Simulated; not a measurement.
Bk82+, configuration [Ne] 3s2 3p3.

All-electron calculation, Dirac Kohn-Sham, BLYP, spin-unpolarised, spherical densities, point nucleus; open shells fill j = l - 1/2 first. Program: a radial shooting solver on a logarithmic mesh with Libxc functionals.

Energy parts (eV):
total: -627177.80
kinetic: 850714.78
electron-nucleus: -1519089.96
Hartree: 47790.63
exchange-correlation: -6593.25

Orbitals (lengths in bohr, moments of r in powers of bohr; r(90%) holds 90 % of the orbital's charge):
| orbital | occ. | eigenvalue (eV) | r(90%) | <r> | <r^2> | <1/r> |
|---|---|---|---|---|---|---|
| 1s1/2 | 2 | -140020.4 | 0.0234 | 0.01256 | 0.0002237 | 136.2 |
| 2s1/2 | 2 | -32852.45 | 0.0817 | 0.05145 | 0.003206 | 35.17 |
| 2p1/2 | 2 | -32079.71 | 0.0704 | 0.04133 | 0.002179 | 34.93 |
| 2p3/2 | 4 | -26972.62 | 0.0843 | 0.05197 | 0.003284 | 24.51 |
| 3s1/2 | 2 | -13147.50 | 0.187 | 0.1273 | 0.01867 | 13.64 |
| 3p1/2 | 2 | -12866.67 | 0.178 | 0.1183 | 0.01641 | 13.50 |
| 3p3/2 | 1 | -11475.05 | 0.200 | 0.1343 | 0.02096 | 10.62 |
| 3d3/2 | 0 | -11148.82 | 0.174 | 0.1139 | 0.01502 | 10.46 |
| 3d5/2 | 0 | -10853.91 | 0.180 | 0.1186 | 0.01618 | 9.917 |
| 4s1/2 | 0 | -6967.439 | 0.344 | 0.2422 | 0.06644 | 6.937 |

The highest occupied level is 3p3/2 at -11475.0 eV. Summed over all electrons, <r^2> = 0.1155 bohr^2, which gives a Langevin (diamagnetic) susceptibility term of -0.0915 x 10^-6 cm^3/mol. The density falls to 0.001 e/bohr^3 at r = 0.41 bohr.

The run behind this took 0.07 s on one thread (processor not recorded).
